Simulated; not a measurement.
All-electron atom: Pa70+ in [Ar] 3d3.

Calculated with a radial shooting solver on a logarithmic mesh with Libxc functionals: scalar-relativistic Kohn-Sham, PBE, spin-polarised, spherical densities, finite nucleus; open shells are filled with parallel spins first (spin-orbit coupling, left out, can overturn this in heavy ions); Fermi nuclear charge, rms radius 5.6995 fm.

Energy parts (eV):
| part | energy |
|---|---|
| total | -590451.74 |
| kinetic | 712240.99 |
| electron-nucleus | -1360099.26 |
| Hartree | 64366.35 |
| exchange-correlation | -6959.82 |

Orbitals (lengths in bohr, moments of r in powers of bohr; <r^-3> diverges for s and p1/2):
orbital  occ.  eigenvalue (eV)  <r^-3>  <1/r>
1s up       1        -118455.7       -  120.2
1s down     1        -118455.5       -  120.2
2s up       1        -26461.79       -  28.50
2s down     1        -26442.19       -  28.52
2p up       3        -22996.23   45910  23.95
2p down     3        -22979.58   45980  23.97
3s up       1        -10151.44       -  11.08
3s down     1        -10126.89       -  11.06
3p up       3        -9160.659   12570  9.797
3p down     3        -9136.663   12510  9.778
3d up       3        -8414.957    1445  9.106
3d down     0        -8384.340    1441  9.095
4s up       0        -5257.017       -  5.678
4s down     0        -5248.001       -  5.668
4p up       0        -4865.941    4877  5.178
4p down     0        -4857.218    4860  5.170

The highest occupied level is 3d up at -8415.0 eV. The density falls to 0.001 e/bohr^3 at r = 0.48 bohr.

Time and hardware: the run behind this took 0.14 s on one thread (processor not recorded).
